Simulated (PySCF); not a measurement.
**How methods differ on the ionisation energy of Fr⁵⁰⁺**

Fr⁵⁰⁺ [Kr] 4d1 (2D) → Fr⁵¹⁺ [Kr] (1S), as a difference of total energies. Calculation: PySCF 2.14, in an uncontracted even-tempered set (18 s from 6.4 bohr⁻², ratio 2.5; 14 p from 8.3 bohr⁻², ratio 2.5; 8 d from 8.3 bohr⁻², ratio 2.5; 4 f from 34 bohr⁻², ratio 2.7; 3 g from 51 bohr⁻², ratio 2.7); the spin-free X2C one-electron Hamiltonian (Gaussian nucleus). The calculations carry no spin-orbit coupling.

```
method  ionisation energy (eV)
   UHF                  2747.9
  MN15                  2755.0
revPBE                  2751.2
```

Breit and QED terms and the two-electron picture change are absent.

The reference lies between the lowest fine-structure levels, while these numbers refer to the centres of the terms.

For comparison: 2774 ± 4 eV (theoretical estimate listed by NIST; NIST Atomic Spectra Database, ionization energies).
